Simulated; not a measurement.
Hs V, 104 electrons, occupied as [Rn] 5f14 6d4 (the NIST ground configuration). Method: Dirac Kohn-Sham, exchange-only PBE, spin-unpolarised, spherical densities, point nucleus; open shells are shared between the two j in proportion to 2j + 1; computed with a radial shooting solver on a logarithmic mesh with Libxc functionals.

Radial electron density D(r) = 4 pi r^2 rho(r):

r (bohr),D(r) (e/bohr)
0.001888,110.0
0.002559,138.0
0.003495,165.2
0.004775,184.5
0.006524,189.2
0.008912,178.1
0.01208,162.6
0.0165,162.8
0.02254,190.0
0.0308,216.4
0.04207,202.2
0.05702,178.8
0.0779,205.0
0.1064,211.2
0.1454,155.7
0.197,161.9
0.2692,148.8
0.3678,77.60
0.5024,66.92
0.6864,53.85
0.9302,30.37
1.271,15.54
1.736,6.167
2.372,1.655
3.24,0.2528
4.392,0.01571
5.999,0.0002012

D(r) has 5 maxima, at r = 0.00607, 0.0326, 0.0936, 0.224, 0.515 bohr, and minima at 0.0142, 0.0575, 0.163, 0.446 bohr, inside which lie 2.20, 10.62, 30.31, 63.57 electrons.

Run time: the run behind this took 0.26 s of wall time on one thread (processor not recorded).
